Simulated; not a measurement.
Spin states of SiHCl, started from a rough parent molecule geometry. Each multiplicity (1, 3) was relaxed separately, from its own PBE0/def2-TZVP geometry; that of the singlet:

```xyz
3

Si     0.1554    -0.0423     0.8095
H      1.2057    -0.3348    -0.2627
Cl    -1.3610     0.3771    -0.5468
```

Charge 0. Energies are electronic, without zero-point terms. Runs at multiplicity 5 are not shown (unconverged, doubtful or too high), so this orders the listed states alone. The multiplicity alone is fixed; the spatial state is the one that the search reached.

**Question.** Which multiplicity is lowest with frozen-core CCSD(T)/def2-TZVP (unrestricted), and by how much?

**Answer.** Singlet < triplet. The singlet lies lowest; the triplet follows 33.3 kcal/mol above it.

| state | ΔE (kcal/mol) | <S²> of the reference | point group | bonding | Hessian |
|---|---|---|---|---|---|
| singlet | 0.0 | 0.29 | Cs | same bonds, bent, 95° | minimum |
| triplet | 33.3 | 2.01 | Cs | same bonds, bent, 116° | minimum |

- singlet: distances Si1–H2 1.521 Å, Si1–Cl3 2.085 Å; angles at Si1 95°.
- triplet: distances Si1–H2 1.488 Å, Si1–Cl3 2.058 Å; angles at Si1 116°.

singlet: <S²> of the reference determinant is 0.29 against 0.00 for a pure state.
singlet: The T1 diagnostic is 0.067, a warning sign for a single-reference method.
